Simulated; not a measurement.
`C/C=C(\N)Cl` + `O[CH2][ZnH]` → `CO[CH2][ZnH]` + `C=C(N)Cl`  (substitution at a C–C bond)

Isolated molecules relaxed with PBE0-D4/def2-TZVP; ΔE leaves out vibrations. CBS: MP2 limit from def2 TZ/QZ plus the TZ coupled-cluster correction, frozen cores. Functionals use def2-TZVPP. Scalar relativity is left out up to krypton. One conformer a species, not always the lowest.

Task: Is it downhill or uphill in electronic energy at CCSD(T)/CBS, and by how much? (Best estimate.)

Result: The calculation gave: Uphill: ΔE = +34.2 kJ/mol.

Task: What do these levels give: PBE-D4, r2SCAN-D4, PBE0-D4, ωB97X-V, PBE, r2SCAN, HF/def2-TZVPP, MP2/def2-TZVPP, SCS-MP2/def2-TZVPP, HF/def2-QZVPP, SCS-MP2/def2-QZVPP, HF/CBS(def2)? (Best estimate.)

Result: the program gave: PBE-D4 36.1, r2SCAN-D4 32.5, PBE0-D4 34.8, ωB97X-V 28.4, PBE 35.0, r2SCAN 32.1, HF/def2-TZVPP 17.4, MP2/def2-TZVPP 35.0, SCS-MP2/def2-TZVPP 30.4, HF/def2-QZVPP 17.5, SCS-MP2/def2-QZVPP 32.4, HF/CBS(def2) 17.5 kJ/mol.

Largest T1 diagnostic among the species: 0.014.

In def2-TZVPP, CCSD(T) changes the Hartree–Fock value by +13.4 kJ/mol (the triples alone add +1.3 kJ/mol) and MP2 by +17.6 kJ/mol.

Wall-clock times of runs on species here (7 to 11 atoms): PBE-D4/def2-TZVPP single point (4 runs), 1.9 to 2.6 s each; PBE0-D4/def2-TZVP vibrational analysis (3 runs), 85 to 98 s each. They ran on 2 to 4 threads of Arm Neoverse V1 or Arm Neoverse V2. The hosts were shared, and the program was a development build.
